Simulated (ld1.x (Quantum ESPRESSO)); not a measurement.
# Scattering properties, PAW potential for Hg

- Element: mercury (Hg)
- Generator: ld1.x (Quantum ESPRESSO) 7.5
- Type: PAW
- Functional: PBE
- Relativity: scalar-relativistic
- Frozen core: [Kr] 4d10 4f14
- Valence charge: 20
- Reference configuration: 5s2 5p6 5d10 6s2 6p0
- Partial waves: 5s (bound): rcut 1.30, rcutus 1.45 bohr; 6s (bound): rcut 1.30, rcutus 1.45 bohr; 5p (bound): rcut 1.45, rcutus 2.00 bohr; 6p (bound, empty): rcut 1.45, rcutus 2.00 bohr; 5d (bound): rcut 1.20, rcutus 1.70 bohr; 5d channel at 0.8 Ry: rcut 1.20, rcutus 1.70 bohr
- Local potential: all-electron potential smoothed inside 1.80 bohr (lloc = -1)
- Core correction: Bessel-smoothed model core inside 1.05 bohr
- Augmentation charge: BESSEL, radius 1.30 bohr

The phase is arctan(r·u′/u) with u = r·R(r), unwrapped; energies in Ry, scanned from -11 to 5 Ry. A pole is an energy at which the radial function vanishes at the test radius. The pseudo phase is shifted by a multiple of π to meet the all-electron one at the reference energy, and phase errors are pseudo minus all-electron; the curves can meet again beyond the range given. Levels narrower than the energy grid can be missing from the lists of poles.

**Question.** For each channel, where are the poles, and over which energies does the pseudopotential scatter like the atom?

**Answer.**

| channel | radius (bohr) | reference energy (Ry) | poles, all-electron | poles, pseudo | unbroken range about the reference energy with phases within 0.05 rad | phase error 1 Ry above the reference energy (rad) |
| --- | --- | --- | --- | --- | --- | --- |
| s | 2.20 | -0.50 | -8.65, 3.29 | -8.65, 3.31 | the whole range | +0.000 |
| p | 2.20 | -0.08 | -4.77 | -4.76, -0.49, 1.62 | -0.3 to 0.2 | -1.319 |
| d | 2.20 | -0.72 | -0.05 | -0.05 | the whole range | +0.000 |

The ghost test of this file was not conclusive. Its overlap operator is not positive definite in a basis up to 400 Ry (lowest eigenvalue s -0.03, p -28.46), so the file is unfit for use: the generalised eigenproblem breaks down once the basis is large enough, and its test numbers describe a broken file.

Phases in the p channel:

| E (Ry) | all-electron | pseudo |
| --- | --- | --- |
| -11.00 | 1.425 | 4.573 |
| -10.76 | 1.423 | 4.571 |
| -10.52 | 1.421 | 4.569 |
| -10.28 | 1.419 | 4.568 |
| -10.04 | 1.417 | 4.566 |
| -9.80 | 1.415 | 4.564 |
| -9.56 | 1.412 | 4.562 |
| -9.32 | 1.410 | 4.560 |
| -9.08 | 1.407 | 4.558 |
| -8.84 | 1.404 | 4.555 |
| -8.60 | 1.401 | 4.553 |
| -8.36 | 1.398 | 4.550 |
| -8.12 | 1.395 | 4.547 |
| -7.88 | 1.391 | 4.544 |
| -7.64 | 1.387 | 4.541 |
| -7.40 | 1.382 | 4.537 |
| -7.16 | 1.377 | 4.533 |
| -6.92 | 1.371 | 4.528 |
| -6.68 | 1.365 | 4.523 |
| -6.44 | 1.357 | 4.516 |
| -6.20 | 1.347 | 4.508 |
| -5.96 | 1.333 | 4.497 |
| -5.72 | 1.313 | 4.479 |
| -5.48 | 1.277 | 4.448 |
| -5.24 | 1.180 | 4.364 |
| -5.00 | -0.047 | 3.234 |
| -4.76 | -1.581 | 1.568 |
| -4.52 | -1.688 | 1.470 |
| -4.28 | -1.728 | 1.435 |
| -4.04 | -1.752 | 1.416 |
| -3.80 | -1.769 | 1.403 |
| -3.56 | -1.783 | 1.392 |
| -3.32 | -1.797 | 1.382 |
| -3.08 | -1.810 | 1.373 |
| -2.84 | -1.823 | 1.365 |
| -2.60 | -1.837 | 1.356 |
| -2.36 | -1.852 | 1.347 |
| -2.12 | -1.869 | 1.338 |
| -1.88 | -1.888 | 1.328 |
| -1.64 | -1.909 | 1.318 |
| -1.40 | -1.933 | 1.308 |
| -1.16 | -1.962 | 1.300 |
| -0.92 | -1.996 | 1.302 |
| -0.68 | -2.038 | 1.386 |
| -0.44 | -2.090 | -2.342 |
| -0.20 | -2.156 | -2.169 |
| 0.04 | -2.244 | -2.255 |
| 0.28 | -2.364 | -2.493 |
| 0.52 | -2.529 | -3.084 |
| 0.76 | -2.759 | -3.936 |
| 1.00 | -3.061 | -4.378 |
| 1.24 | -3.399 | -4.570 |
| 1.48 | -3.708 | -4.672 |
| 1.72 | -3.946 | -4.736 |
| 1.96 | -4.119 | -4.780 |
| 2.20 | -4.243 | -4.815 |
| 2.44 | -4.335 | -4.843 |
| 2.68 | -4.404 | -4.867 |
| 2.92 | -4.457 | -4.888 |
| 3.16 | -4.501 | -4.909 |
| 3.40 | -4.536 | -4.928 |
| 3.64 | -4.566 | -4.947 |
| 3.88 | -4.591 | -4.967 |
| 4.12 | -4.613 | -4.987 |
| 4.36 | -4.632 | -5.008 |
| 4.60 | -4.649 | -5.031 |
| 4.84 | -4.665 | -5.055 |

Cost: the calculation behind this took 2.1 s of wall time on one thread (processor not recorded).
